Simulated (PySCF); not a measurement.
H₃Cl₂GaO₂ (SMILES O.[OH][Ga]([Cl])[Cl]), singlet, at a GFN2-xTB geometry (such geometries of metal compounds can be far from the true shape). Base run: PySCF with PBE/6-31G.

The PySCF input:
```python
from pyscf import gto, scf, dft, solvent

mol = gto.Mole()
mol.atom = '''
    Ga   -0.06536649    0.17160528   -0.06555934
    Cl    1.42876684   -0.25217339   -1.46364652
    Cl    0.22885948    0.58969798    1.96529155
    O    -1.61477133    0.71813128   -0.74949620
    H    -1.83194272    1.61967412   -0.97024874
    O    -1.02792115   -1.83635807    0.06492035
    H    -1.46638584   -1.90665514   -0.79379937
    H    -1.71341756   -1.82488637    0.74502888
'''
mol.basis = '6-31g'
mol.verbose = 4
mol.build()

mf = dft.RKS(mol)
mf.xc = 'pbe'
mf.kernel()
```

Each row names what was changed in the base input (with any setting that the change needs).

```tsv
change	ΔE vs base (kcal/mol)	dipole (D)	HOMO-LUMO gap (eV)
base	0.000	4.06	4.97
model = IEF-PCM; solvent = methanol	-15.14	4.80	5.03
model = IEF-PCM; solvent = methanol; lebedev_order = 11	-14.66	4.79	5.02
model = IEF-PCM; solvent = methanol; vdw_scale = 1.1	-20.49	4.87	5.11
model = IEF-PCM; solvent = methanol; vdw_scale = 1.4	-8.88	4.66	4.96
model = C-PCM; solvent = methanol	…	…	5.03
model = COSMO; solvent = methanol	…	4.80	5.03
model = IEF-PCM; solvent = chloroform	…	…	5.03
model = ddCOSMO; solvent = methanol	-10.46	4.67	5.00
model = IEF-PCM; solvent = methanol; r_probe = 0.5	-6.00	4.55	4.95
model = SS(V)PE; solvent = methanol	-14.99	4.78	5.03
model = IEF-PCM; solvent = methanol; vdw_scale = 1.0	-28.67	4.91	5.27
```

What belongs in the gaps?


- model = C-PCM; solvent = methanol, ΔE vs base (kcal/mol): -15.36
- model = C-PCM; solvent = methanol, dipole (D): 4.81
- model = COSMO; solvent = methanol, ΔE vs base (kcal/mol): -15.10
- model = IEF-PCM; solvent = chloroform, ΔE vs base (kcal/mol): -11.23
- model = IEF-PCM; solvent = chloroform, dipole (D): 4.62

The base is the gas phase, so ΔE is the electrostatic part of solvation at a fixed geometry, without cavity and dispersion terms.
